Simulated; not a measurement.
Problem. Valence configurations of Bk III (all share [Rn]). Calculated with a radial shooting solver on a logarithmic mesh with Libxc functionals: Dirac Kohn-Sham, PBE, spin-unpolarised, spherical densities, point nucleus; open shells fill j = l - 1/2 first. Order these by energy: 5f8.5 7p0.5; 5f8.5 7s0.5; 5f8 7p1; 5f7.5 7p1.5; 5f7 7s2; 5f8 6d1; 5f8 7s1; 5f9.

Solution. From the lowest, in eV above it: 5f9 0.000; 5f8.5 7s0.5 1.131; 5f8 7s1 3.212; 5f8.5 7p0.5 3.243; 5f8 6d1 4.153; 5f8 7p1 7.647; 5f7 7s2 10.493; 5f7.5 7p1.5 13.285. NIST lists [Rn] 5f9 as the ground configuration; this level of theory agrees among the configurations tried. The energies are those of spherical spin-averaged densities, not of single terms.

Time and hardware: 8 timed runs behind this took 0.31 to 0.34 s of wall time each (median 0.33 s), on one thread (processor not recorded).
